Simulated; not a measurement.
All-electron atom: Ac III in [Rn] 7s1.

Method: non-relativistic Kohn-Sham, r2SCAN, spin-polarised, spherical densities, point nucleus; open shells are filled with parallel spins first (spin-orbit coupling, left out, can overturn this in heavy ions); meta-GGA in the generalised Kohn-Sham scheme; relativity is left out, which matters for an element this heavy; computed with a radial shooting solver on a logarithmic mesh with Libxc functionals.

Energy parts (eV):
| part | energy |
|---|---|
| total | -645620.06 |
| kinetic | 645486.34 |
| electron-nucleus | -1530648.53 |
| Hartree | 250769.74 |
| exchange-correlation | -11227.62 |

Orbitals (lengths in bohr, moments of r in powers of bohr):
orbital,occ.,eigenvalue (eV),<1/r>
1s up,1,-93860.56,88.43
1s down,1,-93860.55,88.43
2s up,1,-16195.94,20.95
2s down,1,-16195.94,20.95
2p up,3,-15643.08,20.98
2p down,3,-15643.08,20.98
3s up,1,-4047.498,8.230
3s down,1,-4047.494,8.230
3p up,3,-3779.993,8.183
3p down,3,-3779.988,8.183
3d up,5,-3281.146,8.121
3d down,5,-3281.142,8.121
4s up,1,-1012.892,3.700
4s down,1,-1012.881,3.700
4p up,3,-890.3445,3.616
4p down,3,-890.3325,3.616
4d up,5,-662.9877,3.454
4d down,5,-662.9751,3.454
4f up,7,-351.0564,3.197
4f down,7,-351.0437,3.197
5s up,1,-228.7305,1.675
5s down,1,-228.7037,1.675
5p up,3,-182.7033,1.584
5p down,3,-182.6742,1.585
5d up,5,-103.3520,1.379
5d down,5,-103.3065,1.380
6s up,1,-47.0671,0.7172
6s down,1,-46.9904,0.7156
6p up,3,-34.2128,0.6389
6p down,3,-34.1285,0.6400
7s up,1,-13.6688,0.3037

The highest occupied level is 7s up at -13.669 eV. Virial ratio -V/T = 2.00021. The electron density at the nucleus is 5.082e+05 e/bohr^3. The spin density at the nucleus is 12.59 e/bohr^3 (1s 0.05, 2s 0.02, 3s 0.02, 4s 0.00, 5s 0.03, 6s 0.42, 7s 12.05).

Run time: the calculation behind this took 0.44 s (wall time) on one thread (processor not recorded).
